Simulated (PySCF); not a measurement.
# Two-component Hartree-Fock for Rf⁹⁵⁺ (rutherfordium, charge +95)

Start: [He] 2s2 2p5; 2p1/2 filled at m_j = -1/2, +1/2; 2p3/2 filled at m_j = -1/2, +1/2, +3/2. Calculated with PySCF 2.14 in an even-tempered Gaussian basis (16 s from 100 bohr⁻², ratio 2.4; 14 p from 140 bohr⁻², ratio 2.4; 5 d from 450 bohr⁻², ratio 2.6; 4 f from 680 bohr⁻², ratio 2.6): generalised Hartree-Fock with the X2C-1e Hamiltonian and a Gaussian nucleus; one run each with spin-orbit coupling (SO) switched off, then screened by Boettger's factors.

| spinor shell | electrons | ε, spin-free (eV) | ε, screened SO (eV) | weight of nominal j (screened SO) | rms radius, screened SO (bohr) |
| --- | --- | --- | --- | --- | --- |
| 1s1/2 | 2 | -169520.9 | -169339.4 | 1.000 | 0.0124 |
| 2s1/2 | 2 | -41872.5 | -41821.4 | 1.000 | 0.0500 |
| 2p1/2 | 2 | -35421.2 | -41064.8 | 1.000 | 0.0412 |
| 2p3/2 | 3 | -35421.2 | -33630.0 | 1.000 | 0.0518 |

```
   quantity     spin-free   screened SO
E (hartree)  -22942.37875  -23166.12276
        M_J           3/2           3/2
       ⟨J²⟩         3.750         3.750
       ⟨L²⟩         2.000         2.135
       ⟨S²⟩         0.750         0.886
```

Each row is a mean over spinors that exchange with the open shell spreads, by up to 103.11 eV (2s1/2).

Breit and QED terms are absent; they matter most for the inner s and p1/2 levels.

Densities and radii are taken from the X2C orbitals without a picture-change correction, which distorts them close to the nucleus.

Without spin-orbit coupling the j labels of p, d and f shells carry no meaning; the spin-free column gives the mean over the occupied spinors of each nl shell.
